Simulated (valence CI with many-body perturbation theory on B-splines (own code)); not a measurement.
## E1 line list for Mc109+

Calculated by configuration interaction combined with many-body perturbation theory (CI+MBPT): four valence electrons over a frozen Dirac-Fock core [He], radial functions for each j: 11 s, 11 p, 9 d, 7 f, 5 g, 2 h, 1 i, with the one-electron correlation potential Σ1 (screened to all orders), the two-electron term Σ2, the three-electron term Σ3, Breit, model QED; selected single and double excitations, second order for the rest (own B-spline code, finite nucleus).

No measured spectrum was set against this ion. As an estimate, large intervals hold to a few tenths of a per cent, small ones and those within an open d or f shell to about a per cent. Among the levels kept, up to 310 cm⁻¹ of a level comes from second order outside the variational space, and about a tenth of that is noise between levels of different J, which matters for small intervals. The start configuration was taken from a lighter ion of the sequence.

Lines 1 to 50 of 284 in falling wavelength, among levels below 3542.2 Ry, chosen from the strongest by gf and those to the six lowest levels. Wavelengths and rates use the calculated energies. Electric multipoles are in the length gauge, E1 and E2 with the static RPA response of the core. Weak lines are less certain than strong ones. Lines between different terms over intervals too small for the method are left out, as are lines whose strength nearly cancels.

Levels are named by their leading jj configuration (3d3/2^4 stands for four electrons in 3d with j = 3/2), which in mixed levels can hold well under half, so a name can repeat and another be missing. Letters in brackets count levels of one name in rising energy.

| λ vac (nm) | Upper | Lower | A (s⁻¹) | S (a.u.) |
| --- | --- | --- | --- | --- |
| 7.981 | (2s 2p1/2^2 4f7/2) J=3 | (2s 2p1/2^2 4d5/2) J=2 | 3.28e+10 | 5.77e-02 |
| 7.628 | (2s 2p1/2^2 4f7/2) J=4 | (2s 2p1/2^2 4d5/2) J=3 | 3.94e+10 | 7.78e-02 |
| 7.618 | (2s^2 2p1/2 4f7/2) J=4 | (2s^2 2p1/2 4d5/2) J=3 | 3.96e+10 | 7.79e-02 |
| 7.562 | (2s^2 2p1/2 4f7/2) J=3 | (2s^2 2p1/2 4d5/2) J=2 | 3.84e+10 | 5.74e-02 |
| 3.693 | (2s^2 2p1/2 4f5/2) J=2 | (2s^2 2p1/2 4d3/2) J=1 | 2.87e+11 | 3.57e-02 |
| 3.669 | (2s 2p1/2^2 4f5/2) J=3 | (2s 2p1/2^2 4d3/2) J=2 | 3.28e+11 | 5.60e-02 |
| 3.660 | (2s 2p1/2 2p3/2^2) J=2 [a] | (2s^2 2p3/2^2) J=2 | 2.09e+09 | 2.52e-04 |
| 3.640 | (2s 2p1/2^2 4f5/2) J=2 | (2s 2p1/2^2 4d3/2) J=1 | 3.02e+11 | 3.59e-02 |
| 3.589 | (2s^2 2p1/2 4f5/2) J=3 | (2s^2 2p1/2 4d3/2) J=2 | 3.50e+11 | 5.59e-02 |
| 3.388 | (2s 2p1/2^2 4d5/2) J=3 | (2s 2p1/2^2 4p3/2) J=2 | 6.99e+11 | 9.39e-02 |
| 3.350 | (2s 2p1/2 2p3/2^2) J=3 | (2s^2 2p3/2^2) J=2 | 8.51e+09 | 1.11e-03 |
| 3.333 | (2s^2 2p1/2 4d5/2) J=3 | (2s^2 2p1/2 4p3/2) J=2 | 7.27e+11 | 9.30e-02 |
| 3.332 | (2s 2p1/2^2 4d5/2) J=2 | (2s 2p1/2^2 4p3/2) J=1 | 6.60e+11 | 6.03e-02 |
| 3.325 | (2s^2 2p1/2 4d5/2) J=2 | (2s^2 2p1/2 4p3/2) J=1 | 6.46e+11 | 5.86e-02 |
| 2.472 | (2s 2p1/2^2 2p3/2) J=2 | (2s^2 2p1/2 2p3/2) J=2 | 2.00e+10 | 7.46e-04 |
| 2.440 | (2s 2p1/2^2 2p3/2) J=2 | (2s^2 2p1/2 2p3/2) J=1 | 2.14e+10 | 7.65e-04 |
| 2.156 | (2s 2p1/2 2p3/2^2) J=2 [b] | (2s^2 2p3/2^2) J=2 | 2.13e+10 | 5.28e-04 |
| 2.137 | (2s 2p1/2 2p3/2^2) J=1 [a] | (2s^2 2p3/2^2) J=2 | 2.21e+10 | 3.19e-04 |
| 2.130 | (2s 2p1/2 2p3/2^2) J=1 [b] | (2s^2 2p3/2^2) J=2 | 1.02e+10 | 1.46e-04 |
| 1.832 | (2s 2p1/2^2 2p3/2) J=1 | (2s^2 2p1/2 2p3/2) J=2 | 8.30e+10 | 7.56e-04 |
| 1.814 | (2s 2p1/2^2 2p3/2) J=1 | (2s^2 2p1/2 2p3/2) J=1 | 1.70e+10 | 1.51e-04 |
| 1.432 | (2s 2p1/2^2 3d5/2) J=3 | (2s 2p1/2^2 3p3/2) J=2 | 2.09e+12 | 2.12e-02 |
| 1.422 | (2s 2p1/2^2 3d5/2) J=2 | (2s 2p1/2^2 3p3/2) J=1 | 1.98e+12 | 1.41e-02 |
| 1.415 | (2s^2 2p1/2 3d5/2) J=2 | (2s^2 2p1/2 3p3/2) J=1 | 2.02e+12 | 1.41e-02 |
| 1.408 | (2s^2 2p1/2 3d5/2) J=3 | (2s^2 2p1/2 3p3/2) J=2 | 2.23e+12 | 2.15e-02 |
| 0.7649 | (2s^2 2p1/2 4d3/2) J=1 | (2s^2 2p1/2 4p1/2) J=0 | 2.92e+13 | 1.93e-02 |
| 0.7596 | (2s 2p1/2^2 4p3/2) J=1 | (2s 2p1/2^2 4s) J=0 | 3.28e+13 | 2.13e-02 |
| 0.7545 | (2s 2p1/2^2 4d3/2) J=2 | (2s 2p1/2^2 4p1/2) J=1 | 4.54e+13 | 4.81e-02 |
| 0.7545 | (2s 2p1/2^2 4d3/2) J=1 | (2s 2p1/2^2 4p1/2) J=1 | 1.53e+13 | 9.72e-03 |
| 0.7536 | (2s 2p1/2^2 4d3/2) J=1 | (2s 2p1/2^2 4p1/2) J=0 | 3.05e+13 | 1.93e-02 |
| 0.7519 | (2s^2 2p1/2 4d3/2) J=2 | (2s^2 2p1/2 4p1/2) J=1 | 4.58e+13 | 4.81e-02 |
| 0.7505 | (2s^2 2p1/2 4p3/2) J=1 | (2s^2 2p1/2 4s) J=1 | 1.70e+13 | 1.07e-02 |
| 0.7498 | (2s^2 2p1/2 4p3/2) J=2 | (2s^2 2p1/2 4s) J=1 | 5.09e+13 | 5.30e-02 |
| 0.7491 | (2s 2p1/2^2 4p3/2) J=2 | (2s 2p1/2^2 4s) J=1 | 5.06e+13 | 5.25e-02 |
| 0.7491 | (2s^2 2p1/2 4p3/2) J=1 | (2s^2 2p1/2 4s) J=0 | 3.41e+13 | 2.12e-02 |
| 0.7474 | (2s 2p1/2^2 4p3/2) J=1 | (2s 2p1/2^2 4s) J=1 | 1.72e+13 | 1.06e-02 |
| 0.7470 | (2s^2 2p1/2 4d3/2) J=1 | (2s^2 2p1/2 4p1/2) J=1 | 1.58e+13 | 9.73e-03 |
| 0.3163 | (2s^2 2p1/2 3d3/2) J=1 | (2s^2 2p1/2 3p1/2) J=0 | 9.11e+13 | 4.27e-03 |
| 0.3129 | (2s 2p1/2^2 3p3/2) J=1 | (2s 2p1/2^2 3s) J=0 | 1.28e+14 | 5.82e-03 |
| 0.3102 | (2s 2p1/2^2 3d3/2) J=1 | (2s 2p1/2^2 3p1/2) J=0 | 1.02e+14 | 4.52e-03 |
| 0.3094 | (2s 2p1/2^2 3d3/2) J=2 | (2s 2p1/2^2 3p1/2) J=1 | 1.54e+14 | 1.12e-02 |
| 0.3093 | (2s 2p1/2^2 3d3/2) J=1 | (2s 2p1/2^2 3p1/2) J=1 | 5.22e+13 | 2.29e-03 |
| 0.3078 | (2s^2 2p1/2 3d3/2) J=2 | (2s^2 2p1/2 3p1/2) J=1 | 1.55e+14 | 1.12e-02 |
| 0.3068 | (2s^2 2p1/2 3p3/2) J=2 | (2s^2 2p1/2 3s) J=1 | 2.13e+14 | 1.52e-02 |
| 0.3065 | (2s 2p1/2^2 3p3/2) J=2 | (2s 2p1/2^2 3s) J=1 | 2.14e+14 | 1.52e-02 |
| 0.3064 | (2s^2 2p1/2 3p3/2) J=1 | (2s^2 2p1/2 3s) J=1 | 7.20e+13 | 3.07e-03 |
| 0.3064 | (2s^2 2p1/2 3p3/2) J=1 | (2s^2 2p1/2 3s) J=0 | 1.43e+14 | 6.09e-03 |
| 0.3059 | (2s^2 2p1/2 3d3/2) J=1 | (2s^2 2p1/2 3p1/2) J=1 | 5.38e+13 | 2.28e-03 |
| 0.3051 | (2s 2p1/2^2 3p3/2) J=1 | (2s 2p1/2^2 3s) J=1 | 7.29e+13 | 3.07e-03 |
| 0.1798 | (2s 2p1/2^2 4p1/2) J=0 | (2s 2p1/2^2 3d3/2) J=1 | 2.65e+14 | 7.59e-04 |

Timing: the calculation behind this needed 5.7 min of wall time on one thread of Intel Xeon Platinum 8375C (Ice Lake). The host was shared with other jobs.
